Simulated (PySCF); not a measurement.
A series of derivatives of CC#CC=CC=O

Parent skeleton `[CH3:1][C:2]#[C:3][CH:4]=[CH:5][CH:6]=[O:7]`; one hydrogen on atom 5 is replaced by X. Hydrogens on one atom are averaged.

[PySCF 2.14: GIAO PBE0/pcSseg-1 shieldings; GFN2-xTB geometry; single conformer; no solvent; rapidly exchanging positions averaged; relativity neglected]

Scale: 13C, 1H vs TMS; 17O vs H2O (reference shieldings calculated alike).

**Question.** Give δ (ppm) for X = COOH, vinyl, OCH3, CH2CN, N=CH2, CH2OH.

**Answer.** 
```csv
X,SMILES,C1,C2,C3,C4,C5,C6,O7,H(C1),H(C4)
COOH,CC#C/C=C(/C=O)C(=O)O,8.6,145.2,89.0,147.8,137.8,193.2,652.9,2.63,7.61
vinyl,C=C/C(C=O)=C\C#CC,7.1,123.3,85.6,130.4,144.9,192.2,658.1,2.46,6.88
OCH3,CC#C/C=C(\C=O)OC,6.5,111.1,80.9,121.3,168.0,193.1,683.9,2.35,6.37
CH2CN,CC#C/C=C(\C=O)CC#N,6.6,120.1,81.3,141.2,148.6,193.4,671.5,2.47,7.43
N=CH2,C=N/C(C=O)=C/C#CC,6.6,112.5,82.1,124.7,157.4,189.7,669.2,2.42,6.57
CH2OH,CC#C/C=C(\C=O)CO,6.4,115.7,81.7,136.0,156.4,200.7,652.7,2.40,6.70
```

**Question.** Which position responds most, and to which substituents?

**Answer.** C2: from 111.1 ppm with OCH3 to 145.2 ppm with COOH.

Unscaled 17O shifts of doubly bonded oxygen tend to come out too high, by tens of ppm or more. Experimental scales use liquid or dissolved standards, which lie at an offset from isolated H2O (liquid H2O: subtract about 36 ppm).

Time and hardware: 6 timed runs behind this (PBE0/pcSseg-1 NMR shielding; inputs of 16 to 17 atoms) took 74 s to 4.3 min of wall time each (median 2.4 min), on one thread of Intel Xeon at 2.5 GHz or Intel Xeon at 2.7 GHz. The hosts were shared with other jobs, which can slow a run.
